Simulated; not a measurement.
Results of a calculation; reference values are marked as such.
Species: Fr+. Configuration: [Hg] 6p5 6d1 (not the ground configuration). Level of theory: scalar-relativistic Kohn-Sham, r2SCAN, spin-polarised, spherical densities, finite nucleus; open shells are filled with parallel spins first (spin-orbit coupling, left out, can overturn this in heavy ions); meta-GGA in the generalised Kohn-Sham scheme; Fermi nuclear charge, rms radius 5.6951 fm (a radial shooting solver on a logarithmic mesh with Libxc functionals).

Unscreened Slater integrals over Kohn-Sham orbitals (eV). They are taken over the spin-up orbitals.

| integral | value |
|---|---|
| F0(6d,6d) | 6.5084 |
| F2(6d,6d) | 3.3694 |
| F4(6d,6d) | 2.2081 |
| F0(6d,6p) | 7.8781 |
| F2(6d,6p) | 3.4079 |
| G1(6d,6p) | 3.4374 |
| G3(6d,6p) | 2.1428 |
| F0(6d,6s) | 8.1648 |
| G2(6d,6s) | 1.5362 |
| F0(6d,5d) | 8.5425 |
| F2(6d,5d) | 1.5313 |
| F4(6d,5d) | 0.60688 |
| G0(6d,5d) | 0.27734 |
| G2(6d,5d) | 0.35367 |
| G4(6d,5d) | 0.29624 |
| F0(6p,6p) | 11.182 |
| F2(6p,6p) | 6.0973 |
| F0(6p,6s) | 12.264 |
| G1(6p,6s) | 7.6602 |
| F0(6p,5d) | 13.728 |
| F2(6p,5d) | 4.4200 |
| G1(6p,5d) | 1.4415 |
| G3(6p,5d) | 1.3140 |
| F0(6s,6s) | 13.896 |
| F0(6s,5d) | 16.450 |
| G2(6s,5d) | 2.9969 |
| F0(5d,5d) | 23.714 |
| F2(5d,5d) | 12.534 |
| F4(5d,5d) | 8.4754 |

Derived for the open shells (J is the average intra-shell exchange parameter used in DFT+U). 6p: J = F2/5 = 1.219 eV. 6d: Racah B = F2/49 - 5 F4/441 = 0.04373 eV, C = 35 F4/441 = 0.1752 eV, C/B = 4.01, F4/F2 = 0.655, J = (F2 + F4)/14 = 0.3984 eV.

The calculation behind this took 0.24 s (wall time) on one thread (processor not recorded).
